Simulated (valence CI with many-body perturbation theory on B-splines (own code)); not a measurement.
# E1 transitions of Fm¹⁹⁺

Method: valence CI with perturbative core correlation (CI+MBPT): three valence electrons over a frozen Dirac-Fock core [Xe] 4f14 5d10, radial functions for each j: 8 s, 8 p, 9 d, 9 f, 6 g, 3 h, 2 i, with the one-electron correlation potential Σ1, the two-electron term Σ2, the three-electron term Σ3, Breit, model QED; selected CI, second order for the rest, scaled by the run's own slope (own B-spline code, finite nucleus).

No measured spectrum was set against this ion. As an estimate, terms of the open shell hold to a few per cent of their energy, and close levels can change places; configurations with another count of f electrons can be misplaced by thousands of cm⁻¹. Core correlation moves these levels by up to 16000 cm⁻¹, and in measured spectra 5 to 20 % of such shifts remained as error; rates that hang on mixing are uncertain with them.

Lines 101 to 150 of 209 in falling wavelength, among levels below 424470 cm⁻¹, chosen from the strongest by gf and those to the six lowest levels. Wavelengths and rates use the calculated energies, so an error of 4000 cm⁻¹ moves a line at 516.5 Å by 2.1 % and its rate by three times that or more. Electric multipoles are in the length gauge, E1 and E2 with the static RPA response of the core. Weak lines are less certain than strong ones. Lines between different terms over intervals too small for the method are left out, as are lines whose strength nearly cancels. The highest levels of a list are the least certain.

Levels are named by their leading jj configuration (3d3/2^4 stands for four electrons in 3d with j = 3/2), which in mixed levels can hold well under half, so a name can repeat and another be missing. Letters in brackets count levels of one name in rising energy.

```csv
λ vac (Å),Upper,Lower,A (s⁻¹),S (a.u.)
516.5,(5f5/2 5f7/2^2) J=1/2,(5f5/2 5f7/2 6s) J=3/2 [b],7.97e+06,1.08e-03
515.6,(5f5/2 5f7/2^2) J=9/2 [a],(5f5/2 5f7/2 6s) J=9/2 [b],6.48e+06,4.39e-03
512.7,(5f5/2 5f7/2^2) J=7/2 [b],(5f7/2^2 6s) J=9/2,5.47e+06,2.91e-03
511.3,(5f7/2^3) J=9/2,(5f7/2^2 6s) J=7/2,3.65e+07,2.41e-02
511.3,(5f5/2 5f7/2 6s) J=5/2 [a],(5f5/2 6s^2) J=5/2,9.26e+06,3.66e-03
509.9,(5f5/2^3) J=5/2,(5f5/2^2 6s) J=3/2,1.16e+07,4.54e-03
509.7,(5f5/2 5f7/2 6s) J=7/2 [b],(5f5/2 6s^2) J=5/2,1.18e+06,6.17e-04
504.5,(5f7/2^3) J=15/2,(5f7/2^2 6s) J=13/2,1.56e+06,1.59e-03
502.8,(5f5/2 5f7/2^2) J=11/2 [b],(5f5/2 5f7/2 6s) J=11/2 [b],3.10e+06,2.33e-03
501.6,(5f7/2^2 6s) J=7/2,(5f7/2 6s^2) J=7/2,1.13e+06,5.65e-04
501.3,(5f5/2^2 5f7/2) J=5/2 [a],(5f5/2^2 6s) J=5/2,1.29e+07,4.81e-03
500.8,(5f5/2^2 5f7/2) J=11/2 [b],(5f5/2 5f7/2 6s) J=9/2 [a],1.29e+07,9.58e-03
499.5,(5f5/2 5f7/2^2) J=7/2 [a],(5f5/2 5f7/2 6s) J=5/2 [a],4.50e+06,2.22e-03
497.0,(5f5/2^2 5f7/2) J=5/2 [b],(5f5/2 5f7/2 6s) J=7/2 [a],1.42e+07,5.15e-03
495.2,(5f5/2 5f7/2^2) J=9/2 [a],(5f5/2 5f7/2 6s) J=9/2 [a],3.16e+06,1.89e-03
493.1,(5f5/2 5f7/2^2) J=13/2 [b],(5f5/2 5f7/2 6s) J=11/2 [b],2.25e+07,1.87e-02
492.9,(5f5/2^2 5f7/2) J=9/2,(5f5/2^2 6s) J=9/2,1.63e+05,9.64e-05
491.7,(5f5/2^2 5f7/2) J=11/2 [b],(5f5/2 5f7/2 6s) J=11/2 [a],8.19e+06,5.77e-03
490.9,(5f5/2^2 5f7/2) J=3/2 [a],(5f5/2^2 6s) J=3/2,3.52e+05,8.22e-05
489.9,(5f5/2 5f7/2^2) J=5/2 [b],(5f5/2 5f7/2 6s) J=3/2 [b],2.27e+07,7.89e-03
488.8,(5f5/2^2 5f7/2) J=5/2 [a],(5f5/2^2 6s) J=3/2,5.32e+06,1.84e-03
487.6,(5f5/2 5f7/2^2) J=11/2 [a],(5f5/2 5f7/2 6s) J=9/2 [b],2.81e+06,1.93e-03
486.5,(5f7/2^3) J=9/2,(5f7/2^2 6s) J=9/2,1.43e+07,8.14e-03
486.2,(5f5/2 5f7/2^2) J=9/2 [a],(5f5/2 5f7/2 6s) J=11/2 [a],7.99e+06,4.53e-03
484.9,(5f5/2 5f7/2^2) J=3/2 [b],(5f5/2 5f7/2 6s) J=5/2 [b],1.65e+07,3.72e-03
484.3,(5f7/2^2 6s) J=5/2,(5f7/2 6s^2) J=7/2,7.68e+06,2.58e-03
484.1,(5f5/2^3) J=5/2,(5f5/2^2 6s) J=7/2,2.51e+05,8.42e-05
482.3,(5f5/2 5f7/2 6s) J=3/2 [a],(5f5/2 6s^2) J=5/2,8.51e+06,1.88e-03
481.4,(5f5/2 5f7/2 6s) J=5/2 [b],(5f5/2 6s^2) J=5/2,3.10e+05,1.02e-04
477.3,(5f5/2^2 5f7/2) J=9/2,(5f5/2^2 6s) J=7/2,8.03e+04,4.31e-05
476.3,(5f5/2^2 5f7/2) J=7/2 [a],(5f5/2^2 6s) J=9/2,5.80e+03,2.47e-06
475.7,(5f5/2 5f7/2^2) J=7/2 [a],(5f5/2 5f7/2 6s) J=9/2 [a],3.34e+06,1.42e-03
475.4,(5f5/2 5f7/2^2) J=1/2,(5f5/2^2 6s) J=1/2,6.42e+07,6.81e-03
475.3,(5f5/2 6s 6p1/2) J=5/2 [a],(5f7/2 6s^2) J=7/2,1.28e+06,4.06e-04
473.1,(5f5/2 5f7/2^2) J=11/2 [b],(5f5/2 5f7/2 6s) J=13/2,1.93e+06,1.21e-03
472.4,(5f5/2 5f7/2^2) J=5/2 [b],(5f5/2 5f7/2 6s) J=3/2 [a],1.33e+07,4.16e-03
469.8,(5f5/2 5f7/2^2) J=9/2 [b],(5f5/2 5f7/2 6s) J=11/2 [a],3.22e+06,1.65e-03
466.1,(5f5/2 5f7/2^2) J=9/2 [c],(5f5/2 5f7/2 6s) J=9/2 [b],2.95e+07,1.47e-02
465.3,(5f5/2 5f7/2 6s) J=3/2 [b],(5f5/2 6s^2) J=5/2,1.90e+07,3.77e-03
465.3,(5f5/2 5f7/2^2) J=11/2 [b],(5f5/2 5f7/2 6s) J=9/2 [b],1.76e+07,1.05e-02
465.1,(5f5/2^2 5f7/2) J=3/2 [b],(5f5/2^2 6s) J=5/2,3.74e+07,7.43e-03
465.0,(5f5/2^2 5f7/2) J=5/2 [a],(5f5/2^2 6s) J=7/2,3.64e+05,1.08e-04
464.5,(5f5/2 5f7/2^2) J=13/2 [b],(5f5/2 5f7/2 6s) J=13/2,1.04e+07,7.21e-03
461.7,(5f5/2^2 5f7/2) J=7/2 [a],(5f5/2^2 6s) J=7/2,1.19e+05,4.64e-05
461.3,(5f5/2^2 5f7/2) J=7/2 [b],(5f5/2^2 6s) J=9/2,1.38e+06,5.34e-04
460.7,(5f5/2 5f7/2^2) J=7/2 [b],(5f5/2 5f7/2 6s) J=9/2 [b],1.11e+07,4.28e-03
458.6,(5f5/2 5f7/2^2) J=5/2 [a],(5f5/2 5f7/2 6s) J=7/2 [a],3.45e+06,9.87e-04
457.9,(5f5/2 5f7/2^2) J=3/2 [b],(5f5/2 5f7/2 6s) J=5/2 [a],1.89e+07,3.58e-03
454.2,(5f5/2^2 5f7/2) J=3/2 [b],(5f5/2^2 6s) J=3/2,5.92e+06,1.10e-03
453.7,(5f5/2^2 5f7/2) J=1/2,(5f5/2^2 6s) J=3/2,2.08e+06,1.92e-04
```

Cost: the calculation behind this took 2.7 min of wall time on one thread of Intel Xeon at 2.3 GHz. The host was shared, so the time is rough.
